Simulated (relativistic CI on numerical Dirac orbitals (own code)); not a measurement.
Radial Dirac CI calculation of Pa3+.

Command:

```sh
python run_levels.py task.json out
```

Input:

```
atom Pa  Z=91  charge=3  electrons=88
nucleus A=231  rms_radius_fm=5.6995
hamiltonian dirac-coulomb  breit=off  qed=on  c_scale=1
orbitals kli  potential=per-configuration
slater_scale 1
correlation none
mixing on
grid step=0.03 r_max=64.9
scf mixing=0.4 start=green max_iterations=150 tolerance=2e-08 node_fill=0.05
configurations
  [Rn] 5f2
  [Rn] 5f 6d
end
```

Output:

```
SCF 1: [Rn] 5f2
 iter      energy (Ha)   residual   last orbital (Ha)
    1    -27216.061231   3.35e+00     -2.90245
    2    -27267.427751   1.14e+00     -1.95627
    3    -27272.591204   3.31e-01     -1.72416
    4    -27272.951151   9.91e-02     -1.76467
    5    -27272.973398   1.61e-02     -1.74181
    6    -27272.974094   2.71e-03     -1.73708
    7    -27272.973919   1.13e-03     -1.73713
    8    -27272.974175   1.56e-04     -1.73782
    9    -27272.974151   2.08e-05     -1.73780
   10    -27272.974147   1.83e-06     -1.73780
   11    -27272.974146   3.92e-08     -1.73780
   12    -27272.974146   3.04e-09     -1.73780
SCF 2: [Rn] 5f 6d
 iter      energy (Ha)   residual   last orbital (Ha)
    1    -27218.547405   3.26e+00     -1.65662
    2    -27267.300767   1.15e+00     -1.09584
    3    -27272.577009   3.21e-01     -0.96045
    4    -27272.892540   1.38e-01     -1.00139
    5    -27272.922429   3.34e-02     -0.98369
    6    -27272.921156   3.89e-03     -0.97390
    7    -27272.921796   1.08e-03     -0.97491
    8    -27272.922019   1.96e-04     -0.97524
    9    -27272.921990   3.34e-05     -0.97517
   10    -27272.921995   3.76e-06     -0.97518
   11    -27272.921994   8.89e-08     -0.97518
   12    -27272.921994   2.16e-08     -0.97518
   13    -27272.921994   5.75e-10     -0.97518
orbital energies (Ha): 5p3/2 -7.7183  5d3/2 -4.5432  5d5/2 -4.2759  6s -2.6659  6p1/2 -2.0432  6p3/2 -1.7378  5f5/2 -1.0860  5f7/2 -1.0595
configuration averages (Ha): Dirac-Coulomb, Breit, QED
  5f2                         -27272.974146    0.000000   25.345995
  5f 6d                       -27272.921994    0.000000   25.346639
levels: no., configuration, term, J, E (cm-1), weight
   1 5f2                    3H   4                0.0  0.92
   2 5f2                    3H   5             4374.3  1.00
   3 5f2                    3F   2             5231.6  0.93
   4 5f2                    1G   4             8150.2  0.51
   5 5f2                    3F   3             8277.7  1.00
   6 5f2                    3H   6             8520.6  0.98
   7 5f 6d                  3H*  4            11163.3  0.62
   8 5f 6d                  3F*  2            13006.2  0.83
   9 5f2                    3F   4            13523.0  0.57
  10 5f 6d                  1G*  4            15421.2  0.49
  11 5f 6d                  3F*  3            16785.4  0.93
  12 5f 6d                  3H*  5            17252.4  1.00
  13 5f2                    1D   2            18414.5  0.73
  14 5f 6d                  3G*  3            19045.7  0.86
lowest total energy -27247.682316 Ha
end: converged
```

Against the reference input this run has: grid step 0.03, Breit term off. The reference run ends at -27211.590570 Ha with Breit and QED terms.

With so few configurations and no correlation, terms lie too far apart (by 10 to 50 % or more near neutrality), their order can be wrong, and levels of other configurations are missing. Levels that differ in their count of f electrons can be misplaced by tens of thousands of cm⁻¹.
